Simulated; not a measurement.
Kr IV, 33 electrons, occupied as [Ar] 3d10 4s2 4p3. All-electron calculation, Dirac Kohn-Sham, PBE, spin-unpolarised, spherical densities, finite nucleus; open shells are shared between the two j in proportion to 2j + 1; Fermi nuclear charge, rms radius 4.1884 fm. Program: a radial shooting solver on a logarithmic mesh with Libxc functionals.

Unscreened Slater integrals over Kohn-Sham orbitals (cm^-1). Large and small components are both included.

| integral | value |
|---|---|
| F0(4p3/2,4p3/2) | 118190 |
| F2(4p3/2,4p3/2) | 62719 |
| F0(4p3/2,4p1/2) | 119130 |
| G2(4p3/2,4p1/2) | 63148 |
| F0(4p3/2,4s1/2) | 125530 |
| G1(4p3/2,4s1/2) | 84549 |
| F0(4p3/2,3d5/2) | 152640 |
| F2(4p3/2,3d5/2) | 33733 |
| G1(4p3/2,3d5/2) | 11374 |
| G3(4p3/2,3d5/2) | 10630 |
| F0(4p1/2,4p1/2) | 120100 |
| F0(4p1/2,4s1/2) | 126710 |
| G1(4p1/2,4s1/2) | 86030 |
| F0(4p1/2,3d5/2) | 154880 |
| G3(4p1/2,3d5/2) | 11031 |
| F0(4s1/2,4s1/2) | 134760 |
| F0(4s1/2,3d5/2) | 171020 |
| G2(4s1/2,3d5/2) | 15086 |
| F0(3d5/2,3d5/2) | 362220 |
| F2(3d5/2,3d5/2) | 174320 |
| F4(3d5/2,3d5/2) | 109850 |

Timing: the calculation behind this took 0.09 s of wall time on one thread (processor not recorded).
